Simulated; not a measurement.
Results of a calculation; reference values are marked as such.
Ionisation ladder of iridium, from Ir44+ to Ir65+. Each ion is in the ground configuration listed by NIST, and IE = E(next ion) - E(this ion). Level of theory: scalar-relativistic Kohn-Sham, LDA (Slater exchange, VWN5 correlation), spin-polarised, spherical densities, finite nucleus; open shells are filled with parallel spins first (spin-orbit coupling, left out, can overturn this in heavy ions); Fermi nuclear charge, rms radius 5.4032 fm (a radial shooting solver on a logarithmic mesh with Libxc functionals).

| species | configuration | E (hartree) | IE, Delta-SCF (eV) | -e(HOMO) (eV) | HOMO | <r> HOMO (bohr) | IE, NIST (eV) | kind | error (eV) |
|---|---|---|---|---|---|---|---|---|---|
| Ir44+ | [Ar] 3d10 4s2 4p3 | -16507.2963 | 2303.0 | 2275.1 | 4p up | 0.386 | 2258 | theory | +45.0 |
| Ir45+ | [Ar] 3d10 4s2 4p2 | -16422.6626 | 2361.1 | 2333.4 | 4p up | 0.384 | 2435 | theory | -73.9 |
| Ir46+ | [Ar] 3d10 4s2 4p1 | -16335.8921 | 2418.7 | 2391.3 | 4p up | 0.382 | 2500 | theory | -81.3 |
| Ir47+ | [Ar] 3d10 4s2 | -16247.0080 | 2669.4 | 2642.5 | 4s | 0.370 | 2656 | theory | +13.4 |
| Ir48+ | [Ar] 3d10 4s1 | -16148.9107 | 2734.0 | 2707.1 | 4s up | 0.369 | 2720 | semi-emp. | +13.6 |
| Ir49+ | [Ar] 3d10 | -16048.4394 | 4573.1 | 4509.1 | 3d | 0.168 | 4540 | theory | +33.1 |
| Ir50+ | [Ar] 3d9 | -15880.3799 | 4706.8 | 4642.2 | 3d down | 0.166 | 4668 | theory | +38.8 |
| Ir51+ | [Ar] 3d8 | -15707.4093 | 4841.4 | 4776.4 | 3d down | 0.165 | 4806 | theory | +35.4 |
| Ir52+ | [Ar] 3d7 | -15529.4900 | 4977.0 | 4911.6 | 3d down | 0.164 | 4952 | theory | +25.0 |
| Ir53+ | [Ar] 3d6 | -15346.5893 | 5113.2 | 5047.5 | 3d down | 0.163 | 5092 | theory | +21.2 |
| Ir54+ | [Ar] 3d5 | -15158.6821 | 5288.1 | 5220.1 | 3d up | 0.161 | 5229 | theory | +59.1 |
| Ir55+ | [Ar] 3d4 | -14964.3494 | 5429.8 | 5361.2 | 3d up | 0.160 | 5466 | theory | -36.2 |
| Ir56+ | [Ar] 3d3 | -14764.8097 | 5572.4 | 5503.4 | 3d up | 0.159 | 5609 | theory | -36.6 |
| Ir57+ | [Ar] 3d2 | -14560.0268 | 5715.9 | 5646.6 | 3d up | 0.158 | 5765 | theory | -49.1 |
| Ir58+ | [Ar] 3d1 | -14349.9698 | 5860.1 | 5790.5 | 3d up | 0.157 | 5910 | theory | -49.9 |
| Ir59+ | [Ar] | -14134.6155 | 6441.2 | 6381.2 | 3p | 0.176 | 6315 | theory | +126.2 |
| Ir60+ | [Ne] 3s2 3p5 | -13897.9043 | 6568.3 | 6508.6 | 3p down | 0.175 | 6441 | theory | +127.3 |
| Ir61+ | [Ne] 3s2 3p4 | -13656.5224 | 6693.7 | 6634.9 | 3p down | 0.175 | 6580 | theory | +113.7 |
| Ir62+ | [Ne] 3s2 3p3 | -13410.5339 | 6855.9 | 6793.9 | 3p up | 0.174 | 6708 | theory | +147.9 |
| Ir63+ | [Ne] 3s2 3p2 | -13158.5848 | 6985.8 | 6924.1 | 3p up | 0.173 | 7274 | theory | -288.2 |
| Ir64+ | [Ne] 3s2 3p1 | -12901.8623 | 7113.8 | 7053.1 | 3p up | 0.172 | 7421 | theory | -307.2 |
| Ir65+ | [Ne] 3s2 | -12640.4346 | 7731.5 | 7676.8 | 3s | 0.174 | 7710 | theory | +21.5 |

Reference values: NIST Atomic Spectra Database (exp. = measured, semi-emp. = semi-empirical, theory = theoretical value adopted there). Errors are taken from the NIST values before rounding. The ionisation energy per charge of the ion left behind rises most, in proportion, at Ir49+ ([Ar] 3d10), from 55.795 to 91.463 eV. Open shells are spherical and high-spin; term and fine-structure splittings are not resolved. Spin-orbit splitting is averaged out at the scalar-relativistic level.

Run times: 23 timed runs behind this needed 0.08 to 0.16 s of wall time each (median 0.11 s), on one thread (processor not recorded).
